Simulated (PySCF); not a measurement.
PySCF was given this input:
```python
from pyscf import gto, scf, dft

mol = gto.M(
    atom='''
Si   -0.050881   -0.255454   -0.243512
Cl    2.169752    0.036849    0.160526
Cl   -2.177501    0.133063    0.038326
H     0.032132    0.771178    0.789714
H     0.019394    0.028470   -1.626003
''',
    basis='cc-pvdz',
    charge=0,
    spin=2,
    verbose=4,
)

mf = dft.UKS(mol)
mf.xc = 'tpss'
mf.kernel()
g = mf.nuc_grad_method()
grad = g.kernel()
```

Question: Give the dipole moment at the level PySCF with TPSS/cc-pVDZ, gradient.

Answer: 0.26 D

Question: Predict the Mulliken (on the basis functions themselves) charges in atom order from TPSS/cc-pVDZ, gradient.

Answer: Si1 0.26, Cl2 -0.16, Cl3 -0.16, H4 0.07, H5 0.00

Question: What number of basis functions does TPSS/cc-pVDZ, gradient give?

Answer: 64

Question: What <S^2> does TPSS/cc-pVDZ, gradient give?

Answer: 2.004

These values belong to a triplet of dichlorosilane (`spin=2`) at a distorted geometry, not to the molecule's ground state, which is a closed-shell singlet. The SCF solution isn't shown to be the lowest triplet either.
